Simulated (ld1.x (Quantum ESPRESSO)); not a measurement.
# Logarithmic derivatives: Pu, TM

```
Element                 : Pu (Z = 94)
Generator               : ld1.x (Quantum ESPRESSO) 7.5
Type                    : norm-conserving Troullier–Martins (Kleinman–Bylander form)
Functional              : PBE
Relativity              : scalar-relativistic
Frozen core             : [Rn]
Valence charge          : 8
Reference configuration : 5f5 6d1 7s2 7p0
Partial waves           : 7s (bound): rc 3.05 bohr; 6d (bound): rc 3.35 bohr; 5f (bound): rc 1.50 bohr; 7p (bound, empty): rc 3.10 bohr
Local potential         : the p channel
Core correction         : a·sin(br)/r model core inside 1.50 bohr
```

The phase is arctan(r·u′/u) with u = r·R(r), unwrapped; energies in Ry, scanned from -2 to 5 Ry. A pole is an energy at which the radial function vanishes at the test radius. The pseudo phase is shifted by a multiple of π to meet the all-electron one at the reference energy, and phase errors are pseudo minus all-electron; the curves can meet again beyond the range given. Levels narrower than the energy grid can be missing from the lists of poles.

| channel | radius (bohr) | reference energy (Ry) | poles, all-electron | poles, pseudo | unbroken range about the reference energy with phases within 0.05 rad | phase error 1 Ry above the reference energy (rad) |
| --- | --- | --- | --- | --- | --- | --- |
| s | 3.67 | -0.32 | 0.81 | 0.81, 4.61 | below 2.5 | +0.001 |
| p | 3.67 | -0.08 | -1.77, 2.00 | 0.29, 3.15 | -1.4 to 0.1 | -2.646 |
| d | 3.67 | -0.16 | 0.27, 3.89 | 0.29, 4.91 | below 0.9 | +0.047 |
| f | 3.67 | -0.38 | -0.35, 2.45 | -0.35 | -0.4 to 0.0 | +0.235 |

Note: ghost state, extra bound levels that the all-electron valence spectrum of the same l lacks: s at -60.9 eV. A true bound ghost makes a file unfit for plane-wave use.

Phases in the s channel:

| E (Ry) | all-electron | pseudo |
| --- | --- | --- |
| -2.00 | 1.335 | 1.335 |
| -1.52 | 1.277 | 1.277 |
| -1.04 | 1.148 | 1.147 |
| -0.56 | 0.610 | 0.610 |
| -0.08 | -1.089 | -1.089 |
| 0.40 | -1.464 | -1.464 |
| 0.88 | -1.585 | -1.584 |
| 1.36 | -1.663 | -1.663 |
| 1.84 | -1.748 | -1.748 |
| 2.32 | -1.897 | -1.911 |
| 2.80 | -2.445 | -2.694 |
| 3.28 | -4.068 | -4.293 |
| 3.76 | -4.464 | -4.562 |
| 4.24 | -4.582 | -4.661 |
| 4.72 | -4.641 | -4.727 |

The phases are scanned on a grid, which can step over a narrow ghost, so a range of agreement may be shorter than given.

Time and hardware: the calculation behind this needed 2.4 s of wall time on one thread (processor not recorded).
